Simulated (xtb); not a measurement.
Someone meant to run GFN2-xTB (xtb) on Cl2, singlet, at a GFN2-xTB geometry.

Input for xtb:
```
$ xtb mol.xyz --gfn 2 --chrg 0 --uhf 0 --json

# file mol.xyz
2
Cl   -0.00000000   -0.00000000   -1.00842595
Cl    0.00000000    0.00000000    1.00842595
```

It wrote (shortened):

```
########################################################################
[ERROR] Program stopped due to fatal error
-2- reading geometry input 'mol.xyz' failed
-1- Error: Atom number missmatch in xyz file
 --> mol.xyz:1:1
  |
1 | 2
  | ^ found 1 atoms in input
  |
########################################################################
```

Find the mistake and give the fix.

The XYZ file lacks its comment line. The program stops before any SCF cycle: `-1- Error: Atom number missmatch in xyz file`. Mend: add the second line.
```diff
 2
+
```
The mended run converges to -9.07933 Eh.
